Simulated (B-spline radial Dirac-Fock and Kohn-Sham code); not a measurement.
Pu⁴⁺: L3-M23M23 lines in intermediate coupling

System: the Pu⁴⁺ ion, configuration [Rn] 5f4.

Calculated with a radial finite-basis atomic code, using multi-electron Dirac-Fock with separately optimised hole states, Breit and Lamb-shift corrections added in first order. The two-hole levels come from diagonalising the Coulomb interaction among the jj configurations; intensities are independent-particle Coulomb rates. Kinetic energies are from the vacuum level. No correlation. Open outer shells are spectators and are not coupled to the holes.

| kinetic energy (eV) | J | leading jj holes (weight) | leading LS term (weight) | intensity (%) |
| --- | --- | --- | --- | --- |
| 6776.8 | 0 | M2M2 (1.00) | ³P0 (0.66) | 0.0 |
| 7774.1 | 2 | M2M3 (1.00) | ¹D2 (0.68) | 33.1 |
| 7786.7 | 1 | M2M3 (1.00) | ³P1 (1.00) | 14.5 |
| 8745.5 | 0 | M3M3 (1.00) | ¹S0 (0.66) | 12.4 |
| 8770.8 | 2 | M3M3 (1.00) | ³P2 (0.68) | 40.0 |

The strongest line, by its leading LS label ³P2, lies at 8770.8 eV. The mean weight of the leading component is 1.00 in jj and 0.73 in LS coupling, so jj labels describe these levels better.
